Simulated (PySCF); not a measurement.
Mayer bond orders and bond lengths

C8H11O2P.
SMILES with atom numbers: `[CH3:1][C:2]#[C:3][P:4]1(=[O:5])[CH2:6][CH2:7][C:8](=[O:9])[CH2:10][CH2:11]1` (hydrogens: H12, H13, H14 on C1; H15, H16 on C6; H17, H18 on C7; H19, H20 on C10; H21, H22 on C11)

Cartesian coordinates in Å at the GFN2-xTB level; atoms count from 1:
```
atom  x, y, z in Å
C1     4.384   -0.094   -0.054
C2     2.965   -0.104   -0.308
C3     1.773   -0.105   -0.485
P4     0.052   -0.134   -0.885
O5    -0.262   -0.366   -2.298
C6    -0.689   -1.365    0.258
C7    -2.207   -1.202    0.150
C8    -2.629    0.180    0.603
O9    -3.288    0.362    1.595
C10   -2.149    1.316   -0.276
C11   -0.625    1.437   -0.217
H12    4.924   -0.317   -0.973
H13    4.689    0.887    0.309
H14    4.631   -0.844    0.697
H15   -0.392   -2.366   -0.064
H16   -0.346   -1.207    1.281
H17   -2.495   -1.336   -0.896
H18   -2.719   -1.949    0.762
H19   -2.622    2.244    0.054
H20   -2.440    1.111   -1.310
H21   -0.281    1.610    0.803
H22   -0.286    2.261   -0.849
```

Bond orders from the PBE0/pcSseg-1 density (PySCF). One conformer (not necessarily the lowest) at the GFN2-xTB geometry, without solvent, vibrations or thermal averaging.

Question: Where do the orders between heavy atoms depart from those drawn in the SMILES?

Answer: The largest departure is 0.329, at C2–C3 (drawn triple, 2.671). Drawn single, order above 1.12: C1–C2 (1.221). Drawn single, order below 0.88: C3–P4 (0.813). Drawn double or triple, more than 0.30 short of the drawn order: C2–C3 (2.671).

Question: Set the Mayer orders of the bonds beside their lengths.

Answer: 
```csv
bond,drawn as,length (Å),Mayer order
C1–C2,single,1.441,1.221
C2–C3,triple,1.205,2.671
C3–P4,single,1.767,0.813
P4–O5,double,1.466,1.885
P4–C6,single,1.837,0.929
C6–C7,single,1.530,1.017
C7–C8,single,1.514,0.967
C8–O9,double,1.204,2.043
C8–C10,single,1.514,0.967
C10–C11,single,1.530,1.017
C11–P4,single,1.837,0.929
C1–H12,single,1.089,0.916
C1–H13,single,1.090,0.918
C1–H14,single,1.090,0.918
C6–H15,single,1.093,0.934
C6–H16,single,1.090,0.920
C7–H17,single,1.094,0.918
C7–H18,single,1.093,0.939
C10–H19,single,1.093,0.939
C10–H20,single,1.094,0.918
C11–H21,single,1.090,0.920
C11–H22,single,1.093,0.934
```

Bonds between the same two heavy elements. C–C: lowest C7–C8 and C8–C10 (0.967, 1.514 Å), highest C2–C3 (2.671, 1.205 Å); in 4 of the 15 pairs the longer bond (by over 0.003 Å) has the higher order (by 0.02 or more). C–P: lowest C3–P4 (0.813, 1.767 Å), highest P4–C6 and C11–P4 (0.929, 1.837 Å); in 2 of the 3 pairs the longer bond (by over 0.003 Å) has the higher order (by 0.02 or more). Bonds named together lie within 0.004.

Question: Sum the orders of all bonds at each heavy atom with more than one neighbour and set the sums beside the valence in the SMILES.

Answer: C1 3.973 (drawn 4), C2 3.892 (drawn 4), C3 3.484 (drawn 4), P4 4.556 (drawn 5), C6 3.800 (drawn 4), C7 3.841 (drawn 4), C8 3.977 (drawn 4), C10 3.841 (drawn 4), C11 3.800 (drawn 4). Orders between atoms that aren't bonded are not in these sums.

Mayer orders depend on the basis set.

Cost: the PBE0/pcSseg-1 NMR shielding run behind this (22 atoms in its input) needed 3 min on one thread (processor not recorded).
